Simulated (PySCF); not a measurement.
Species: C3H13BGeSi.
Atom-mapped SMILES: `[CH3:1][B:2]([CH3:3])[SiH2:4][CH2:5][GeH3:6]` (hydrogens: H7, H8, H9 on C1; H10, H11, H12 on C3; H13, H14 on Si4; H15, H16 on C5; H17, H18, H19 on Ge6)

Structure used (PBE0-D3(BJ)/def2-SVP), in Å, numbered top down from 1:
```
atom  x, y, z in Å
C1    -1.933    1.541    0.252
B2    -1.509    0.122   -0.261
C3    -2.132   -1.171    0.364
Si4   -0.092   -0.015   -1.721
C5     1.561    0.630   -1.048
Ge6    2.120   -0.266    0.598
H7    -2.941    1.573    0.697
H8    -1.814    2.368   -0.464
H9    -1.230    1.747    1.086
H10   -2.613   -1.026    1.345
H11   -1.459   -2.041    0.397
H12   -2.938   -1.454   -0.346
H13   -0.477    0.800   -2.925
H14    0.119   -1.425   -2.195
H15    1.472    1.708   -0.836
H16    2.351    0.509   -1.806
H17    3.503    0.228    1.067
H18    1.091    0.025    1.712
H19    2.180   -1.791    0.388
```

All values: PBE0/pcSseg-1 and CAM-B3LYP/def2-SVPD (PySCF, non-relativistic), on one gas-phase PBE0-D3(BJ)/def2-SVP geometry that isn't relaxed in the solvent. The solvent is an IEF-PCM continuum (cavity from Bondi-type radii × 1.2). Only the electrostatic response of the medium enters. Spin–orbit coupling is left out although an atom past zinc is present.

Gas phase at PBE0/pcSseg-1: HOMO -7.43 eV, LUMO -1.34 eV, dipole 0.82 D.

Task: What does the continuum do to the energy, the frontier levels and the dipole at PBE0/pcSseg-1 in tetrahydrofuran and acetonitrile?

Result: 
| solvent | ε | E(solvent) − E(gas) (kJ/mol) | polarisation term (kJ/mol) | distortion of the solute (kJ/mol) | HOMO (eV) | LUMO (eV) | dipole (D) |
| --- | --- | --- | --- | --- | --- | --- | --- |
| tetrahydrofuran | 7.426 | -4.90 | -5.35 | 0.45 | -7.31 | -1.18 | 1.07 |
| acetonitrile | 35.69 | -5.94 | -6.63 | 0.69 | -7.30 | -1.15 | 1.14 |

The first energy column is the sum of the next two and covers electrostatics alone. From tetrahydrofuran to acetonitrile the lowering changes by a factor 1.21, Onsager's factor (ε − 1)/(2ε + 1) by 1.18 and ε itself by 4.8.

Task: Give the dipole vector in the frame of the coordinates (D, pointing from negative to positive charge), gas and acetonitrile.

Result: Gas (-0.45, 0.54, 0.42), solvent (-0.53, 0.80, 0.60). Its length changes by +38 % and its direction by 6°.

Task: Which ESP-fitted charges (PBE0/pcSseg-1) respond most in acetonitrile (means over atoms taken as equivalent)?

Result: 
| atoms | environment | gas (e) | solvent (e) | change |
| --- | --- | --- | --- | --- |
| B2 | three-coordinate boron | +0.556 | +0.600 | +0.044 |
| C1/C3 | sp3 carbon bound to boron | -0.679 | -0.720 | -0.041 |
| H13/H14 | Si–H hydrogen | -0.119 | -0.132 | -0.013 |
| C5 | sp3 carbon bound to silicon | -0.319 | -0.306 | +0.013 |
| H7 (×6) | methyl hydrogen | +0.152 | +0.162 | +0.010 |
| H17/H18/H19 | Ge–H hydrogen | -0.066 | -0.071 | -0.005 |
| Ge6 | germanium bonded to C and 3 H | +0.225 | +0.230 | +0.005 |
| H15/H16 | methylene hydrogen | +0.106 | +0.110 | +0.004 |
| Si4 | SiH2 silicon | +0.206 | +0.203 | -0.003 |

Task: Which Mayer bond orders change most in acetonitrile?

Result: 
```json
{"bond": "Si4–C5", "length (Å)": "1.898", "gas": "0.885", "solvent": "0.895", "change": "+0.010"}
{"bond": "C5–Ge6", "length (Å)": "1.955", "gas": "0.964", "solvent": "0.970", "change": "+0.006"}
{"bond": "Si4–H14", "length (Å)": "1.502", "gas": "0.963", "solvent": "0.957", "change": "-0.006"}
{"bond": "B2–Si4", "length (Å)": "2.039", "gas": "0.916", "solvent": "0.921", "change": "+0.005"}
{"bond": "Si4–H13", "length (Å)": "1.504", "gas": "0.949", "solvent": "0.944", "change": "-0.005"}
{"bond": "C5–H15", "length (Å)": "1.103", "gas": "0.923", "solvent": "0.918", "change": "-0.005"}
{"bond": "C1–B2", "length (Å)": "1.568", "gas": "1.059", "solvent": "1.063", "change": "+0.004"}
{"bond": "C5–H16", "length (Å)": "1.102", "gas": "0.929", "solvent": "0.925", "change": "-0.004"}
```

Task: How do the nuclear quadrupole coupling constants eQVzz/h respond in acetonitrile?

Result: 
```
    nucleus  Q (barn)  gas (MHz)  solvent (MHz)  η gas  η solvent
  11B at B2   0.04059       5.62           5.61   0.10       0.11
73Ge at Ge6    -0.196      -3.64          -2.05   0.87       0.54
```

Gas phase at CAM-B3LYP/def2-SVPD: HOMO -8.74 eV, LUMO -0.18 eV, dipole 0.80 D.

Task: What does the continuum do to the energy, the frontier levels and the dipole at CAM-B3LYP/def2-SVPD in acetonitrile?

Result: 
```csv
solvent,ε,E(solvent) − E(gas) (kJ/mol),polarisation term (kJ/mol),distortion of the solute (kJ/mol),HOMO (eV),LUMO (eV),dipole (D)
acetonitrile,35.69,-6.10,-6.94,0.84,-8.58,0.03,1.12
```

Task: How does the static polarisability (CAM-B3LYP/def2-SVPD, frozen core, with the continuum's full static response) change?

Result: 
```tsv
medium	isotropic (au)	principal values (au)	⟨r²⟩ of the electrons (bohr²)
gas	111.1	104.1, 109.7, 119.6	1554.0
acetonitrile	153.6	149.3, 154.5, 156.9	1554.6
```

The isotropic value in acetonitrile is 1.38 times the gas-phase one; no cavity-field correction is applied. ⟨r²⟩ is taken about the centre of nuclear charge.

Hardware: an Arm Neoverse V2 with one thread (shared host). Cost: 38 s of wall time, 1.3 GiB resident at most. This is the whole shielding run at PBE0/pcSseg-1 in acetonitrile, SCF included.
